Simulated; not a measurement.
Task: All-electron atom: Bh+ in [Rn] 5f13 6d1 7s2 7p4 (not the ground configuration). Calculated with a radial shooting solver on a logarithmic mesh with Libxc functionals: scalar-relativistic Kohn-Sham, PBE, spin-unpolarised, spherical densities, point nucleus. Some entries of the table are withheld. Estimate them.

| orbital | occ. | eigenvalue (hartree) | r(max) (bohr) | <r> (bohr) |
|---|---|---|---|---|
| 1s | 2 | -6277.821 | 0.005884 | 0.01062 |
| 2s | 2 | -1250.929 | 0.03729 | 0.04463 |
| 2p | 6 | -964.2926 | 0.03390 | 0.04412 |
| 3s | 2 | -331.4927 | (1) | (2) |
| 3p | 6 | -254.5996 | 0.1147 | 0.1247 |
| 3d | 10 | -204.3805 | 0.09468 | 0.1146 |
| 4s | 2 | -92.89183 | 0.2378 | 0.2482 |
| 4p | 6 | -68.01585 | (3) | 0.2757 |
| 4d | 10 | -48.87989 | 0.2657 | 0.2847 |
| 4f | 14 | -30.43659 | 0.2251 | 0.2720 |
| 5s | 2 | -23.71089 | 0.4776 | 0.4949 |
| 5p | 6 | -15.56698 | 0.5428 | 0.5690 |
| 5d | 10 | -8.75705 | 0.5995 | 0.6469 |
| 6s | 2 | -4.70415 | 0.9655 | 1.032 |
| 6p | 6 | -2.59347 | 1.166 | 1.276 |
| 5f | 13 | -2.48537 | 0.6819 | 0.8101 |
| 6d | 1 | -0.92503 | 1.504 | 1.757 |
| 7s | 2 | -0.84358 | 2.159 | 2.374 |
| 7p | 4 | -0.42746 | 2.834 | 3.177 |

Result: 
(1) 3s r(max) (bohr): 0.1073
(2) 3s <r> (bohr): 0.1161
(3) 4p r(max) (bohr): 0.2632

Cost: the calculation behind this took 0.2 s of wall time on one thread (processor not recorded).
